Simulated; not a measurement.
Program: an electronic-structure code.

input.yaml

```yaml
crystal:
  periodic: [false, false, false]
  atoms:
    - { symbol: "N", position_ang: [-0.942662, -2.924706, 0.840658] }
    - { symbol: C, position_ang: [-0.418986, -1.750743, 1.191306] }
    - { symbol: C, position_ang: [0.224892, -0.866363, 0.160155] }
    - { symbol: C, position_ang: [1.369592, 0.114249, 0.61104] }
    - { symbol: Si, position_ang: [-0.184845, 0.973436, 0.087747] }
    - { symbol: Si, position_ang: [-0.364159, 2.026308, -1.889537] }
    - { symbol: H, position_ang: [-1.347844, -3.329182, 1.76619] }
    - { symbol: H, position_ang: [-0.424847, -1.333256, 2.230094] }
    - { symbol: H, position_ang: [0.396321, -1.383194, -0.799618] }
    - { symbol: H, position_ang: [2.26155, 0.116684, -0.032923] }
    - { symbol: H, position_ang: [1.627317, 0.07378, 1.680333] }
    - { symbol: H, position_ang: [-1.004246, 1.435359, 1.19862] }
    - { symbol: H, position_ang: [-1.759694, 2.128787, -2.289573] }
    - { symbol: H, position_ang: [0.18264, 3.373497, -1.810217] }
    - { symbol: H, position_ang: [0.363171, 1.294644, -2.914975] }
basis:
  gaussian: { orbitals: STO-3G }
hamiltonian:
  xc: pbe
neb:
  order_check: false
  images: 5
  f_tol: 0.05
  max_iterations: 8
  final_atoms:
    - { symbol: "N", position_ang: [-1.12974226, -2.52164145, 0.38786278] }
    - { symbol: C, position_ang: [0.06226544, -1.82668627, 0.85744947] }
    - { symbol: C, position_ang: [0.29653853, -0.50887915, 0.7130407] }
    - { symbol: C, position_ang: [1.45526133, 0.46620659, 0.92549754] }
    - { symbol: Si, position_ang: [-0.12349111, 1.19075367, 0.2243786] }
    - { symbol: Si, position_ang: [-0.27508651, 1.82994685, -1.92878324] }
    - { symbol: H, position_ang: [-1.42338146, -3.23984584, 1.11388079] }
    - { symbol: H, position_ang: [0.82580449, -2.52688835, 1.25466045] }
    - { symbol: H, position_ang: [-1.92777245, -1.82357872, 0.3276984] }
    - { symbol: H, position_ang: [2.34448904, 0.33746036, 0.282599] }
    - { symbol: H, position_ang: [1.74503404, 0.68584637, 1.96893732] }
    - { symbol: H, position_ang: [-0.93434712, 1.94507246, 1.17509325] }
    - { symbol: H, position_ang: [-1.63822064, 1.68467005, -2.41965619] }
    - { symbol: H, position_ang: [0.10104226, 3.22822254, -2.08314827] }
    - { symbol: H, position_ang: [0.59980642, 1.02864088, -2.7702106] }
  initial_path:
    images:
      - { positions_ang: [[-0.942662, -2.924706, 0.840658], [-0.418986, -1.750743, 1.191306], [0.224892, -0.866363, 0.160155], [1.369592, 0.114249, 0.61104], [-0.184845, 0.973436, 0.087747], [-0.364159, 2.026308, -1.889537], [-1.347844, -3.329182, 1.76619], [-0.424847, -1.333256, 2.230094], [0.396321, -1.383194, -0.799618], [2.26155, 0.116684, -0.032923], [1.627317, 0.07378, 1.680333], [-1.004246, 1.435359, 1.19862], [-1.759694, 2.128787, -2.289573], [0.18264, 3.373497, -1.810217], [0.363171, 1.294644, -2.914975]] }
      - { positions_ang: [[-0.98902163, -2.78919454, 0.77766425], [-0.31957434, -1.77368531, 1.15209074], [0.30819758, -0.86228986, 0.15529953], [1.39360138, 0.16672524, 0.63151102], [-0.228567, 0.91081781, 0.07531385], [-0.3404148, 1.9762499, -1.89916632], [-1.37650852, -3.25835095, 1.63475836], [-0.17064143, -1.53556142, 2.18058721], [0.0061449, -1.38299083, -0.54920002], [2.24340251, 0.2713826, 0.00840111], [1.58572208, 0.17137034, 1.70701905], [-1.01990935, 1.39703073, 1.21927111], [-1.74591601, 2.14225943, -2.33341265], [0.25410817, 3.30580782, -1.80371104], [0.37757645, 1.20972903, -2.9271262]] }
      - { positions_ang: [[-1.03538127, -2.65368309, 0.71467051], [-0.22016268, -1.79662762, 1.11287548], [0.39150316, -0.85821671, 0.15044407], [1.41761076, 0.21920149, 0.65198204], [-0.272289, 0.84819961, 0.0628807], [-0.3166706, 1.92619179, -1.90879563], [-1.40517303, -3.1875199, 1.50332672], [0.08356415, -1.73786683, 2.13108042], [-0.3840312, -1.38278765, -0.29878204], [2.22525501, 0.42608121, 0.04972522], [1.54412715, 0.26896069, 1.73370509], [-1.03557269, 1.35870246, 1.23992223], [-1.73213801, 2.15573186, -2.3772523], [0.32557634, 3.23811864, -1.79720508], [0.3919819, 1.12481406, -2.93927741]] }
      - { positions_ang: [[-1.0817409, -2.51817163, 0.65167676], [-0.12075101, -1.81956993, 1.07366022], [0.47480875, -0.85414357, 0.1455886], [1.44162014, 0.27167773, 0.67245306], [-0.316011, 0.78558142, 0.05044755], [-0.2929264, 1.87613369, -1.91842495], [-1.43383755, -3.11668885, 1.37189507], [0.33776972, -1.94017225, 2.08157362], [-0.77420729, -1.38258448, -0.04836406], [2.20710752, 0.58077981, 0.09104932], [1.50253223, 0.36655103, 1.76039114], [-1.05123604, 1.3203742, 1.26057334], [-1.71836002, 2.16920429, -2.42109195], [0.39704452, 3.17042946, -1.79069912], [0.40638734, 1.03989909, -2.95142861]] }
      - { positions_ang: [[-1.09774135, -2.51932824, 0.56373877], [-0.05974553, -1.82194205, 1.00158997], [0.41538534, -0.73905543, 0.3347393], [1.44616721, 0.33652068, 0.75680122], [-0.2518377, 0.92063884, 0.10842456], [-0.28697977, 1.86073808, -1.92187771], [-1.43035219, -3.15774118, 1.28589031], [0.50044798, -2.13574428, 1.8059359], [-1.15872901, -1.52958256, 0.07699009], [2.25290136, 0.49967332, 0.15489922], [1.58336616, 0.47298281, 1.82990654], [-1.01227307, 1.52860695, 1.23207998], [-1.69164689, 2.00769288, -2.42061337], [0.2983771, 3.18969382, -1.88818217], [0.47086037, 1.03614635, -2.89102261]] }
      - { positions_ang: [[-1.1137418, -2.52048484, 0.47580077], [0.00125996, -1.82431416, 0.92951972], [0.35596194, -0.62396729, 0.52389], [1.45071427, 0.40136364, 0.84114938], [-0.18766441, 1.05569625, 0.16640158], [-0.28103314, 1.84534246, -1.92533048], [-1.42686683, -3.19879351, 1.19988555], [0.66312624, -2.33131632, 1.53029818], [-1.54325073, -1.67658064, 0.20234425], [2.2986952, 0.41856684, 0.21874911], [1.6642001, 0.57941459, 1.89942193], [-0.9733101, 1.73683971, 1.20358661], [-1.66493377, 1.84618146, -2.42013478], [0.19970968, 3.20895818, -1.98566522], [0.5353334, 1.03239362, -2.8306166]] }
      - { positions_ang: [[-1.12974226, -2.52164145, 0.38786278], [0.06226544, -1.82668627, 0.85744947], [0.29653853, -0.50887915, 0.7130407], [1.45526133, 0.46620659, 0.92549754], [-0.12349111, 1.19075367, 0.2243786], [-0.27508651, 1.82994685, -1.92878324], [-1.42338146, -3.23984584, 1.11388079], [0.82580449, -2.52688835, 1.25466045], [-1.92777245, -1.82357872, 0.3276984], [2.34448904, 0.33746036, 0.282599], [1.74503404, 0.68584637, 1.96893732], [-0.93434712, 1.94507246, 1.17509325], [-1.63822064, 1.68467005, -2.41965619], [0.10104226, 3.22822254, -2.08314827], [0.59980642, 1.02864088, -2.7702106]] }
  n_images: 5
```

Run as:

```bash
$ dft run input.yaml --threads 1 --pin off --max-ram 2048MiB --backend cpu --events-out ev --progress --plain --runs-dir out
```

Question: Does this input run?

Answer: The input was rejected before any iteration.

```
Error: YAML parse error: error: line 53 column 3: unknown field `n_images`, expected one of images, spring, climbing, order_check, relax_end_points, f_tol, exx_force_gate, max_iterations, max_displacement, density_extrapolation, optimiser, initial_path, freeze_fraction, magnetization_jump, magnetization_bend, levels_near_fermi, parallel_images, constraints, final_atoms
  --> <input>:53:3
   |
51 |       - { positions_ang: [[-1.1137418, -2.52048484, 0.47580077], [0…
52 |       - { positions_ang: [[-1.12974226, -2.52164145, 0.38786278], […
53 |   n_images: 5
   |   ^ unknown field `n_images`, expected one of images, spring, climbing, order_check, relax_end_points, f_tol, exx_force_gate, max_iterations, max_displacement, density_extrapolation, optimiser, initial_path, freeze_fraction, magnetization_jump, magnetization_bend, levels_near_fermi, parallel_images, constraints, final_atoms
```

The PBE/STO-3G path search behind this (15 atoms in its input) lasted 0.02 s of wall time on one thread of Arm Neoverse V1. The host was shared, and the program was a development build.
